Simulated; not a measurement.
Question: Neutral copernicium, [Rn] 5f14 6d10 7s2. Method: non-relativistic Kohn-Sham, PBE, spin-polarised, spherical densities, point nucleus; computed with a radial shooting solver on a logarithmic mesh with Libxc functionals. Every spin shell is full or empty, so the densities are truly spherical. Functionals are evaluated on that one density, not self-consistently. Rank these orbital-free kinetic functionals by their error against the exact value of the orbitals, and give that value: Thomas-Fermi, von Weizsacker, TF + vW, TF + vW/9, TF + vW/5, APBEK, revAPBEK, Perdew 92, Thakkar, PG1, Ernzerhof.

Answer: Exact: 40936.4 hartree. From best to worst, with 100 (|E| - |E exact|)/|E exact| (equal figures are ties): APBEK +0.05, revAPBEK +0.17, Ernzerhof -0.45, Perdew 92 -0.61, TF + vW/9 -0.62, Thakkar -0.86, TF + vW/5 +2.19, Thomas-Fermi -4.13, PG1 +10.90, TF + vW +27.46, von Weizsacker -68.40.

Time and hardware: the calculation behind this took 0.34 s (wall time) on one thread (processor not recorded).
